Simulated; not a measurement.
One change: `COCI` becomes `COCC=N`.

PBE0-D4/def2-TZVP geometries, multiplicity 1. Each molecule was computed in one conformer, which needn't be the lowest.

Elements past krypton have def2 core potentials.

| property | `COCI` |
| --- | --- |
| HOMO–LUMO gap (PBE/def2-TZVPP) / eV | 4.28 |
| LUMO energy (ωB97M-V/def2-TZVPP) / eV | 1.08 |
| HOMO–LUMO gap (B3LYP/def2-TZVPP) / eV | 5.83 |
| HOMO energy (PBE0/def2-TZVPP) / eV | -7.17 |
| HOMO–LUMO gap (ωB97M-V/def2-TZVPP) / eV | 10.43 |
| HOMO energy (B3LYP/def2-TZVPP) / eV | -6.93 |

Problem. What does the change do to each property? (Best estimate.)

Solution. The program gave:
```json
{"property": "HOMO–LUMO gap (PBE/def2-TZVPP) / eV", "`COCC=N`": "4.30", "shift": "0.02"}
{"property": "LUMO energy (ωB97M-V/def2-TZVPP) / eV", "`COCC=N`": "1.86", "shift": "0.78"}
{"property": "HOMO–LUMO gap (B3LYP/def2-TZVPP) / eV", "`COCC=N`": "6.50", "shift": "0.67"}
{"property": "HOMO energy (PBE0/def2-TZVPP) / eV", "`COCC=N`": "-7.39", "shift": "-0.22"}
{"property": "HOMO–LUMO gap (ωB97M-V/def2-TZVPP) / eV", "`COCC=N`": "11.64", "shift": "1.21"}
{"property": "HOMO energy (B3LYP/def2-TZVPP) / eV", "`COCC=N`": "-7.18", "shift": "-0.25"}
```

With PBE0 the HOMO falls by 0.22 eV and the LUMO rises by 0.43 eV, so the gap widens by about 0.65 eV. PBE moves the HOMO by 0.14 eV and ωB97M-V by -0.43 eV.

B3LYP here is the variant with VWN-RPA as its local correlation; programs differ in this.

Spin–orbit coupling is left out; it splits and shifts lone-pair levels of the heavy atoms by tenths of an eV.

Positive LUMOs are unbound, so they and the gaps depend on the basis.

Wall-clock times of runs on species here (9 to 12 atoms): PBE0-D4/def2-TZVPP single point (2 runs), 2.2 to 2.4 s each; B97M-V/def2-TZVPP single point, 8 s; wB97M-V/def2-TZVPP single point (2 runs), 9 to 10 s each; PBE0-D4/def2-TZVP relaxation (2 runs), 20 to 21 s each; PBE0-D4/def2-TZVP vibrational analysis, 1.7 min. They ran on 4 threads of Arm Neoverse V1. The hosts were shared, so the times are rough. The program was a development build.
